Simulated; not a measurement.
Reactions of `C=[CH][AlH][NH2]`.

Calculated with an electronic-structure code (gas phase, PBE0-D4/def2-TZVP geometries, no zero-point term in ΔE). CBS: MP2 limit from def2 TZ/QZ plus the TZ coupled-cluster correction, frozen cores. This one scheme is used for every species, atoms too. DFT in def2-TZVPP. B3LYP here is the variant with VWN-RPA as its local correlation; programs differ in this. No spin–orbit coupling; open shells (•) take unrestricted orbitals. Spin–orbit coupling would lower the free atoms: a little for Al, C. Bonds to Se are less sure, by a few kJ/mol each and by 10 to 20 or more in all where they break to atoms, as the def2 sets lack core-valence functions. Scalar relativity is left out up to krypton. Each species was taken in one conformer, which may not be the lowest.

```tsv
reaction	CCSD(T)/CBS(def2) (kJ/mol)
`C=[CH][AlH][NH2]` → Al• + 2 C• + 6 H• + N•	3653
`C=[CH][AlH][NH2]` + H₂Se → `[NH2][AlH][SeH]` + `C=C`	?
`C=[CH][AlH][NH2]` → `C[CH]1[NH][AlH]1`	161
`C=[CH][AlH][NH2]` + `CNC` → `CN[CH2][AlH][NH2]` + `C=C`	20
`C=[CH][AlH][NH2]` + `BN=C` → `C=N[BH][AlH][NH2]` + `C=C`	18
`C=[CH][AlH][NH2]` + `O=[C]([AlH2])O[SiH3]` → `[NH2][AlH][C](=O)O[SiH3]` + `C=[CH][AlH2]`	?
```

Question: Fill in the missing values. (Best estimate.)

Answer: the program gave: `C=[CH][AlH][NH2]` + H₂Se → `[NH2][AlH][SeH]` + `C=C`: -120.4 kJ/mol; `C=[CH][AlH][NH2]` + `O=[C]([AlH2])O[SiH3]` → `[NH2][AlH][C](=O)O[SiH3]` + `C=[CH][AlH2]`: -11.9 kJ/mol.

Largest T1 diagnostic: 0.018, for Al•.

Wall times of runs on species here (3 to 14 atoms): PBE0-D4/def2-TZVPP single point (12 runs), 0.5 to 6 s each; PBE0-D4/def2-TZVP relaxation (12 runs), 2.9 to 83 s each; CCSD(T)/def2-TZVPP single point (12 runs), 1.4 s to 6.2 min each; PBE0-D4/def2-TZVP vibrational analysis (9 runs), 4.5 s to 2.6 min each. They ran on 2 to 4 threads of various AMD EPYC, Arm Neoverse and Intel Xeon processors (where recorded). Some hosts were shared, and the program was a development build.
